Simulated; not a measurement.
A set of 12 reactions (group exchange), with CCSD(T)/CBS values in kJ/mol:

| reaction | ΔE |
| --- | --- |
| `N=C([SiH3])Cl` + GeH₄ → `N=[C](Cl)[GeH3]` + SiH₄ | 17.4 |
| `C[CH](C)[In]([NH2])[NH2]` + `[F][MgH]` → `C[CH](C)[Mg][F]` + `[NH2][InH][NH2]` | 11.2 |
| `O=C[SiH2][SiH2][SiH3]` + `F[SiH3]` → `O=C[SiH2]F` + `[SiH3][SiH2][SiH3]` | 4.3 |
| `[CH3][SnH2][GaH2]` + `[F][ZnH]` → `[F][Zn][GaH2]` + `[CH3][SnH3]` | -0.5 |
| `F[CH2][Zn][F]` + `CCS` → `C[CH](S)[Zn][F]` + `CF` | -7.5 |
| `[NH2][Al]([NH2])[SH]` + `CF` → `[NH2][Al]([SH])[CH2]F` + NH₃ | 104.0 |
| `N#C[SiH2]Cl` + `[F][InH][Cl]` → `N#[C][In]([F])[Cl]` + `[SiH3]Cl` | 19.3 |
| `C[Se]CC=N` + SiH₄ → `C[Se][SiH3]` + `CC=N` | -93.6 |
| `B[SiH2][SiH3]` + `[CH3][SbH2]` → `B[SiH2][SbH][CH3]` + SiH₄ | -74.8 |
| `CO[CH2][SbH2]` + `COC=O` → `COCCOC=O` + `[SbH3]` | -5.9 |
| `CCC(O)(O)F` + `CCCO` → `CCCCCO` + `OC(O)F` | 27.4 |
| `OC[CH2][SnH3]` + `CB(C)CCl` → `C[B](C)[SnH3]` + `OCCCCl` | 24.3 |

Isolated molecules relaxed with PBE0-D4/def2-TZVP; ΔE leaves out vibrations. CCSD(T)/CBS adds triple-zeta CCSD(T) − MP2 to the extrapolated MP2 energy (def2 sets, frozen cores). This one scheme is used for every species. Functionals use def2-TZVPP. def2 core potentials past Kr. For Ga, Ge, In, Mg, Sb, Se, Sn outer-core shells are correlated without core-valence functions, which leaves a few kJ/mol of doubt a bond. Scalar relativity is left out up to krypton. Each species was taken in one conformer, which may not be the lowest. Close contacts that the SMILES don't draw, and that count in the energies: H···B 1.38 Å in `B[SiH2][SbH][CH3]`.

Task: Give the mean, mean absolute and largest difference (level minus CCSD(T)/CBS, kJ/mol) for: PBE-D4, r2SCAN-D4, PBE0-D4, ωB97X-V, ωB97M-V, r2SCAN, HF/def2-TZVPP, MP2/def2-TZVPP, CCSD(T)/def2-TZVPP, HF/def2-QZVPP, MP2/def2-QZVPP, HF/CBS(def2), MP2/CBS(def2), CCSD/CBS(def2). (Best estimate.)

Result: The calculation gave: 
```csv
level,mean,mean absolute,largest
PBE-D4,-2.4,5.3,-13.5
r2SCAN-D4,-0.3,3.8,9.1
PBE0-D4,-1.9,4.0,-7.0
ωB97X-V,0.5,4.0,16.9
ωB97M-V,-0.2,3.5,-8.2
r2SCAN,-0.4,4.1,9.0
HF/def2-TZVPP,4.3,12.9,79.0
MP2/def2-TZVPP,-0.1,4.1,-13.4
CCSD(T)/def2-TZVPP,0.4,3.0,9.5
HF/def2-QZVPP,4.5,13.0,78.6
MP2/def2-QZVPP,-0.3,4.2,-19.0
HF/CBS(def2),4.5,13.0,78.6
MP2/CBS(def2),-0.5,4.5,-22.9
CCSD/CBS(def2),0.7,2.2,12.5
```

The largest T1 diagnostic in the set is 0.018, for `[F][ZnH]` (customary mark 0.02).

CCSD(T)/CBS is a level of theory with its own doubt, and the functionals carry their triple-zeta basis error, so these figures describe this set and don't rank the functionals.

Wall-clock times of runs on species here (3 to 18 atoms): PBE-D4/def2-TZVPP single point (45 runs), 0.4 to 24 s each on 2 to 4 threads, plus one NVIDIA H100 GPU for 4 of the runs; B97M-V/def2-TZVPP single point (34 runs), 1.1 to 75 s each on 2 to 4 threads, plus one NVIDIA H100 GPU for 2 of the runs; CCSD(T)/def2-QZVPP single point (8 runs), 6.5 to 33 s each on 2 threads; PBE0-D4/def2-TZVP vibrational analysis (32 runs), 3.5 s to 4.2 min each on 2 to 4 threads. They ran on various AMD EPYC, Arm Neoverse and Intel Xeon processors (where recorded). Some hosts and some GPUs were shared with other jobs. The program was a development build.
